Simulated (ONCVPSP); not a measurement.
neptunium, ONCV: configuration errors across variants

```json
{
 "Element": "neptunium",
 "Generator": "ONCVPSP 4.0.1",
 "Type": "optimised norm-conserving Vanderbilt (ONCV)",
 "Functional": "PW91",
 "Relativity": "fully relativistic",
 "Frozen core": "[Xe] 4f14 5d10",
 "Valence charge": "15",
 "Reference configuration": "5f4 6s2 6p6 6d1 7s1.5 7p0.5",
 "Partial waves": "6s+7s: rc 2.70 bohr, ncon 5, nbas 9, qcut 4.7 1/bohr, 2 projectors; 6p+7p: rc 2.80 bohr, ncon 4, nbas 7, qcut 4.3 1/bohr, 3 projectors, debl 2 Ha; 6d: rc 3.50 bohr, ncon 3, nbas 7, qcut 5 1/bohr, 2 projectors, debl 3.3 Ha; 5f: rc 1.55 bohr, ncon 4, nbas 8, qcut 12.5 1/bohr, 2 projectors, debl 3.4 Ha",
 "Local potential": "polynomial inside 1.00 bohr (lpopt 5, dvloc0 2 Ha)",
 "Core correction": "Teter function fitted to the true core (icmod 2), fcfact 0.6"
}
```

Open shells are filled in proportion to 2j + 1.

All-electron excitation energies from the reference (eV): (1) 5f4 6s2 6p6 6d1 7s2 7p0 -1.587; (2) 5f4 6s2 6p6 6d1 7s1 7p0 5.287; (3) 5f4 6s2 6p6 6d1 7s0 7p0 17.579; (4) 5f5 6s2 6p6 6d1 7s0 7p0 5.940.

A true bound ghost makes a file unfit for plane-wave use even where its test errors are small: the radial tests pick states by their node count and pass the ghost by.

Errors AE − PS in meV (a dash: test not solved or not reliable):

| change | (1) | (2) | (3) | (4) | bound ghosts | GHOST(+) flags above zero |
| --- | --- | --- | --- | --- | --- | --- |
| base | -0.1 | -0.1 | -1.0 | +29 | s, p3/2, p1/2, f5/2 | d5/2, d3/2 |
| local potential polynomial inside 1.00 bohr (lpopt 5, dvloc0 -2 Ha) | -0.1 | 0.0 | -0.9 | +30 | s, p3/2, p1/2 | s, d5/2, d3/2 |
| local potential polynomial inside 1.00 bohr (lpopt 5, dvloc0 0 Ha) | -0.1 | -0.1 | -1.3 | +30 | s, p3/2, p1/2 | d5/2, d3/2 |
| local potential polynomial inside 1.00 bohr (lpopt 5, dvloc0 3 Ha) | -0.1 | -0.1 | -1.2 | +31 | s, p3/2, p1/2 | d5/2, d3/2 |
| local potential polynomial inside 1.00 bohr (lpopt 5, dvloc0 5 Ha) | -0.1 | -0.1 | -0.6 | +30 | s, p3/2 | d5/2, p1/2, d3/2 |
| local potential polynomial inside 1.00 bohr (lpopt 5, dvloc0 6 Ha) | -0.1 | -0.1 | -0.9 | – | s, p3/2 | d5/2, p1/2, d3/2 |
| local potential polynomial inside 1.00 bohr (lpopt 5, dvloc0 8 Ha) | -0.1 | -0.1 | -1.0 | +30 | s | p3/2, d5/2, p1/2, d3/2 |
| local potential polynomial inside 1.00 bohr (lpopt 5, dvloc0 9.5 Ha) | -0.1 | -0.1 | -1.1 | +30 | s | p3/2, d5/2, p1/2, d3/2 |

Q: Give the same row for: local potential polynomial inside 1.00 bohr (lpopt 5, dvloc0 0.5 Ha).

A: -0.2, -0.1, -1.6, +30; bound ghosts: s, p3/2, p1/2; GHOST(+) flags above zero: d5/2, d3/2.

Cost: 9 timed runs behind this needed 9.9 to 11 s of wall time each (median 11 s), on one thread (processor not recorded).
